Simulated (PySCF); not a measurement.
The aim was a calculation of GeO, charge -1, doublet, geometry from GFN2-xTB (a state made from the parent by changing its charge; the spin is typed, not shown lowest) (in this run its highest filled SCF level lies above zero, so its values depend strongly on the basis, on diffuse functions most of all) with PBE0/6-31G in PySCF.

Input for PySCF:
```python
from pyscf import gto, scf, dft

mol = gto.M(
    atom='''
Ge   -0.000000   -0.000000   -0.342039
O     0.000000    0.000000    1.368155
''',
    basis='6-31g',
    charge=-1,
    spin=1,
    verbose=3,
)

mf = dft.UKS(mol)
mf.xc = 'pbee0'
mf.kernel()
```

The log (banner, timings and long lists left out):

```
Traceback (most recent call last):
  File "input.py", line 16, in <module>
  File "<string>", line 2, in kernel
  File "site-packages/pyscf/scf/hf.py", line 2089, in scf
  File "site-packages/pyscf/dft/uks.py", line 184, in dump_flags
  File "site-packages/pyscf/dft/rks.py", line 371, in dump_flags
  File "site-packages/pyscf/dft/rks.py", line 403, in do_nlc
  File "site-packages/pyscf/dft/libxc.py", line 364, in is_nlc
  File "site-packages/pyscf/dft/libxc.py", line 1435, in _get_xc
  File "site-packages/pyscf/dft/libxc.py", line 1426, in _get_system_xc
  File "site-packages/pyscf/dft/libxc.py", line 1279, in __init__
  File "site-packages/pyscf/dft/libxc.py", line 686, in parse_xc
  File "site-packages/pyscf/dft/libxc.py", line 637, in parse_token
KeyError: "LibXCFunctional: name 'PBEE0' not found."
```

What went wrong, and how is it mended?

The functional is misspelt as pbee0. The run stops with an error: `KeyError: "LibXCFunctional: name 'PBEE0' not found."`. Mend: type pbe0.
```diff
 mf = dft.UKS(mol)
-mf.xc = 'pbee0'
+mf.xc = 'pbe0'
 mf.kernel()
```
The mended run converges to -2151.50325 Eh.
